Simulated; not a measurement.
Trial structure: C5H10, drawn as [CH][C@H](C)CC.

```xyz
15

C      1.7838    -0.0654    -0.1161
C     -1.0973    -1.1439     0.5093
C     -1.9248     1.0713    -0.2618
C     -0.7602     0.0890    -0.3363
C      0.5354     0.7807     0.1359
H      2.6887     0.5328     0.1214
H      1.8356    -0.3752    -1.1815
H      1.7876    -0.9653     0.5329
H     -2.0754    -1.5672     0.1940
H     -1.1543    -0.8786     1.5870
H     -0.3321    -1.9351     0.3695
H     -1.7684     1.9217    -0.9594
H     -0.6475    -0.2265    -1.3970
H      0.6601     1.7379    -0.4169
H      0.4687     1.0237     1.2192
```
Charge 0, spin multiplicity 1.

Q: Where does a relaxation with PBE0-D3(BJ)/def2-TZVP, restricted take it?

A: After 31 energy evaluations the energy has fallen by 3.66 eV and it rearranges, SMILES C[C@@H]1C[C@@H]1C. Against the intended bonding: No longer counted as bonds: C5–H15 (1.11 → 2.21 Å). Newly counted as bonds: C3–C5 (2.51 → 1.50 Å), C3–H15 (2.82 → 1.09 Å). The end point (Cs): minimum.

Final geometry:
Bond lengths (Å): C1–C5 1.502, C1–H6 1.093, C1–H7 1.094, C1–H8 1.091, C2–C4 1.502, C2–H9 1.093, C2–H10 1.091, C2–H11 1.094, C3–C4 1.501, C3–C5 1.501, C3–H12 1.083, C3–H15 1.085, C4–C5 1.503, C4–H13 1.086, C5–H14 1.086; angles (°): C5–C1–H6 110.7, C5–C1–H7 111.4, C5–C1–H8 111.9, H6–C1–H7 107.7, H6–C1–H8 107.2, H7–C1–H8 107.7, C4–C2–H9 110.7, C4–C2–H10 111.9, C4–C2–H11 111.5, H9–C2–H10 107.2, H9–C2–H11 107.7, H10–C2–H11 107.7, C4–C3–C5 60.1, C4–C3–H12 119.2, C4–C3–H15 116.8, C5–C3–H12 119.2, C5–C3–H15 116.8, H12–C3–H15 114.3, C2–C4–C3 120.9, C2–C4–C5 122.5, C2–C4–H13 113.7, C3–C4–C5 60.0, C3–C4–H13 115.1, C5–C4–H13 114.5, C1–C5–C3 120.9, C1–C5–C4 122.5, C1–C5–H14 113.7, C3–C5–C4 59.9, C3–C5–H14 115.1, C4–C5–H14 114.5.

Another start of this set ends 0.195 eV lower at this level (C=C(C)CC; C1). Bonds are judged by distance (1.2 times the sum of covalent radii, 1.32 for bridging hydrogen, 1.5 where pieces are held stiffly; atoms across a flat four-ring of two O, N, S or halogen bridges, and doubly bridged s-block atoms, are not joined).
